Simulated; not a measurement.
The antimony ion Sb4+, configuration [Kr] 4d10 5s1. Method: Dirac Kohn-Sham, PBE, spin-unpolarised, spherical densities, finite nucleus; Fermi nuclear charge, rms radius 4.6802 fm; computed with a radial shooting solver on a logarithmic mesh with Libxc functionals.

X-ray form factor f0, the Fourier transform of the density (f0(0) = 47):

sin(theta)/lambda (1/angstrom),f0 (electrons)
0.05,46.548
0.1,45.261
0.15,43.315
0.2,40.938
0.25,38.350
0.3,35.728
0.4,30.835
0.5,26.769
0.6,23.612
0.8,19.414
1,16.693
1.25,13.879
1.5,11.336
2,7.650

The run behind this needed 0.11 s (wall time) on one thread (processor not recorded).
